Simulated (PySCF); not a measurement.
Lowest triplet excitation (TDA) (eV) of eight silicon and germanium compounds: TDDFT-PBE beside TDDFT-M06-2X, computed with PySCF for isolated molecules in the bases named; differences from unrounded values. The eight are the first of their class met in an unordered collection, after screening for sound electronic states; none was chosen by its value. Each molecule has one DFT geometry for both levels.

| molecule | basis | TDDFT-M06-2X | TDDFT-PBE | difference |
|---|---|---|---|---|
| CH5FOSi2, SMILES F[Si@H]1CO[SiH2]1 | def2-SVPD | 5.24 | 4.71 | -0.54 |
| Si(OMe)(SiH3) (CH₆OSi₂), SMILES [Si]([SiH3])OC (connectivity only; charge and spin as stated), neutral, multiplicity 1 | def2-SVPD | 1.41 | [?] | [?] |
| C2H7ClOSi, SMILES OCC[SiH2]Cl | def2-SVPD | 6.91 | 5.78 | -1.14 |
| C3H9NSi, SMILES NC/C=C/[SiH3] | def2-SVPD | 4.49 | 3.94 | -0.56 |
| CHCl₂NO₂Si, SMILES O=C=N[Si](O)(Cl)Cl | def2-SVPD | 6.58 | [?] | [?] |
| C₂H₉BOSi, SMILES CB(C)O[SiH3] | def2-SVPD | 6.26 | 5.62 | -0.64 |
| C4H9FSi, SMILES C[C@H]1C[C@@]1(F)[SiH3] | def2-SVPD | 7.26 | 6.26 | -1.00 |
| Si(Cl)(F)2(NCO) (CClF₂NOSi), SMILES O=C=N[Si](F)(F)Cl | def2-SVPD | 6.65 | [?] | [?] |

Problem. Some entries are withheld; supply them. (Estimate from the structure and the level; the computed values follow.)

Solution. 
- Si(Cl)(F)2(NCO) (CClF₂NOSi), SMILES O=C=N[Si](F)(F)Cl, TDDFT-PBE: 6.39
- Si(Cl)(F)2(NCO) (CClF₂NOSi), SMILES O=C=N[Si](F)(F)Cl, difference: -0.26
- CHCl₂NO₂Si, SMILES O=C=N[Si](O)(Cl)Cl, TDDFT-PBE: 6.21
- CHCl₂NO₂Si, SMILES O=C=N[Si](O)(Cl)Cl, difference: -0.37
- Si(OMe)(SiH3) (CH₆OSi₂), SMILES [Si]([SiH3])OC (connectivity only; charge and spin as stated), neutral, multiplicity 1, TDDFT-PBE: 1.34
- Si(OMe)(SiH3) (CH₆OSi₂), SMILES [Si]([SiH3])OC (connectivity only; charge and spin as stated), neutral, multiplicity 1, difference: -0.07

TDDFT-PBE lies below TDDFT-M06-2X in 8 and above it in 0 of the eight; the mean signed difference is -0.57 and the largest -1.14 eV.
